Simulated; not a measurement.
Reactions of C3H8BClFN, SMILES `CC(C)NB(F)Cl`.

Gas-phase electronic energies from the program, PBE0-D4/def2-TZVP geometries. CCSD(T)/CBS adds triple-zeta CCSD(T) − MP2 to the extrapolated MP2 energy (def2 sets, frozen cores). This one scheme is used for every species, atoms too. Functionals use def2-TZVPP. No spin–orbit coupling; open shells (•) take unrestricted orbitals. Spin–orbit coupling would lower the free atoms: a little for B, C, Cl, F. def2 core potentials past Kr. For Ge, In outer-core shells are correlated without core-valence functions, so the limit isn't a true one: a few kJ/mol of doubt a bond, and 10 to 20 or more in all where bonds break to atoms. Scalar relativity is left out up to krypton. Each species was taken in one conformer, which may not be the lowest.

| reaction | r2SCAN-D4 (kJ/mol) | HF/CBS(def2) (kJ/mol) |
| --- | --- | --- |
| `CC(C)NB(F)Cl` + `[NH2][InH][Cl]` → `CC(C)[NH][InH][Cl]` + `NB(F)Cl` | 4 | 10 |
| `CC(C)NB(F)Cl` → `NB(F)Cl` + propene | 86 | 51 |
| `CC(C)NB(F)Cl` + H–F → `FB(F)Cl` + `CC(C)N` | -15 | -31 |
| `CC(C)NB(F)Cl` + CH₃SH → `CSB(F)Cl` + `CC(C)N` | 51 | 68 |
| `CC(C)NB(F)Cl` + H₂S → `FB(S)Cl` + `CC(C)N` | 59 | 71 |
| `CC(C)NB(F)Cl` → B• + 3 C• + Cl• + F• + 8 H• + N• | 6105 | 4551 |
| `CC(C)NB(F)Cl` + ethanol → `CCOB(F)Cl` + `CC(C)N` | -14 | -19 |
| `CC(C)NB(F)Cl` + CH₃OH → `COB(F)Cl` + `CC(C)N` | -12 | -18 |
| `CC(C)NB(F)Cl` + NH₃ → `NB(F)Cl` + `CC(C)N` | 8 | -1 |
| `CC(C)NB(F)Cl` + `CC(C)[O][Ge][OH]` → `CC(C)[O][Ge][O]C(C)C` + `NB(F)Cl` | 3 | -1 |

Problem. Give the CCSD(T)/CBS values in the same order. (An estimate is asked.)

Solution. Computed: 2, 83, -6, 56, 64, 6072, -13, -9, 10, 6 kJ/mol.

Largest T1 diagnostic: 0.014, for `[NH2][InH][Cl]`.

Wall-clock times of runs on species here (2 to 23 atoms): PBE0-D4/def2-TZVPP single point (19 runs), 0.15 to 12 s each on 2 to 4 threads, plus one NVIDIA H100 GPU for 4 of the runs; PBE0-D4/def2-TZVP vibrational analysis (15 runs), 1.2 s to 3.5 min each on 2 to 4 threads. They ran on various AMD EPYC, Arm Neoverse and Intel Xeon processors (where recorded). Some hosts and some GPUs were shared with other jobs. The program was a development build.
